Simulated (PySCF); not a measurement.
Atom-mapped SMILES (the numbers label the heavy atoms): `[O:1]=[C:2]([CH2:3][CH:4]([F:5])[F:6])[O:7][SiH3:8]`. Each H is labelled by its parent atom.

Theoretical values (PySCF 2.14): σ from GIAO-CAM-B3LYP/pcSseg-1, PBE0-D3(BJ)/def2-SVP geometry. Isolated molecule, relativity neglected, a single conformation, one averaged value for each set of equivalent atoms.

δ = σ(ref) − σ, references computed at the same level: 13C and 1H and 29Si vs TMS; H2O for 17O; 19F against CFCl3.

| atoms | nucleus | count | δ (ppm) |
| --- | --- | --- | --- |
| O7 | 17O | 1 | 208.5 |
| O1 | 17O | 1 | 458.7 |
| C2 | 13C | 1 | 180.3 |
| C4 | 13C | 1 | ? |
| F5/F6 | 19F | 2 | -124.9 |
| H(Si8) | 1H | 3 | 4.76 |
| C3 | 13C | 1 | ? |
| Si8 | 29Si | 1 | ? |
| H(C4) | 1H | 1 | 6.27 |
| H(C3) | 1H | 2 | 2.67 |

Task: Complete the table.

Result: 
- C4: 119.3 ppm, sp3 CH bonded to 2 F; 2 electronegative neighbours deshield it
- C3: 42.7 ppm, sp3 CH2 α to a carbonyl; the adjacent C=O deshields it moderately
- Si8: -33.7 ppm, silicon bonded to O, 3 H

Shifts are as computed, not scaled to solution data. Of 1211 compounds with measured shifts, 218 miss one by over three times the rms of a fit or turn the order of signals round; such compounds aren't used in these exercises. Unscaled 19F shifts against computed CFCl3 carry errors that often reach 10 to 50 ppm. Unscaled 17O shifts of doubly bonded oxygen tend to come out too high, by tens of ppm or more. Experimental scales use liquid or dissolved standards, which lie at an offset from isolated H2O (liquid H2O: subtract about 36 ppm).

Run time: the CAM-B3LYP/pcSseg-1 NMR shielding run behind this (14 atoms in its input) took 72 s of wall time on one thread of Intel Xeon at 2.5 GHz, with a peak memory of 0.87 GiB. The host was shared with other jobs, which can slow a run.
